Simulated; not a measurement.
`[SiH3]O[SiH2][GaH2]` + `[OH][SbH2]` → `[GaH2][O][SbH2]` + `[SiH3]O[SiH3]` at 600 K and 1 bar (cleavage of the Ga–Si bond).

Computed with an electronic-structure code on PBE0-D4/def2-TZVP structures; ΔE is electronic, products minus reactants. CBS: MP2 limit from def2 TZ/QZ plus the TZ coupled-cluster correction, frozen cores. Elements past krypton have def2 core potentials. For Ga, Sb outer-core shells are correlated without core-valence functions, which leaves a few kJ/mol of doubt a bond. Scalar relativity is left out up to krypton. Each species was taken in one conformer, which may not be the lowest.

```tsv
species	CCSD(T)/CBS energy (Eh)	H − E (kJ/mol)	S (J/(mol·K))
`[SiH3]O[SiH2][GaH2]`	-2581.53792	229.9	476.9
`[OH][SbH2]`	-316.98030	103.5	324.2
`[GaH2][O][SbH2]`	-2241.53579	130.8	421.4
`[SiH3]O[SiH3]`	-657.01000	196.3	409.5
```

H − E and S are ideal-gas, rigid-rotor, harmonic terms from PBE0-D4/def2-TZVP, for one conformer and one mirror image of each species. 1 Eh = 2625.50 kJ/mol, R = 8.31446 J/(mol·K).

**Question.** By hand: ΔE, ΔH, ΔS and ΔG.

**Answer.** ΔE = (-2241.53579) + (-657.01000) − (-2581.53792) − (-316.98030) = -0.02757 Eh = -72.4 kJ/mol. Δ(H − E) = 130.8 + 196.3 − 229.9 − 103.5 = -6.3, so ΔH = -78.7 kJ/mol. ΔS = 421.4 + 409.5 − 476.9 − 324.2 = 29.8 J/(mol·K). ΔG = -78.7 − 600 × (29.8)/1000 = -96.6 kJ/mol.

**Question.** By hand: the equilibrium constant, and the temperature at which ΔG would vanish if ΔH and ΔS stayed fixed.

**Answer.** log₁₀ K = −ΔG/(RT ln 10) = 8.4. ΔH and −TΔS have one sign here, so there is no such temperature.

ΔH outweighs TΔS. A doubt of 5 kJ/mol in ΔE shifts log₁₀ K by 0.4 here. Other conformers and mirror images would add mixing entropy, several J/(mol·K) or more a flexible species. Modes under 60 cm⁻¹, often nearly free rotors, make the harmonic entropy too high. These are equilibria of isolated gas molecules and say nothing of rates. Largest T1 diagnostic: 0.016 (customary marks: 0.02 for closed shells, 0.045 for open ones).

Wall times of runs on species here (5 to 11 atoms): PBE0-D4/def2-TZVP relaxation (4 runs), 6.5 s to 2 min each; PBE0-D4/def2-TZVP vibrational analysis (4 runs), 27 s to 2.3 min each. They ran on 2 to 4 threads of various Arm Neoverse and Intel Xeon processors. The hosts were shared, and the program was a development build.
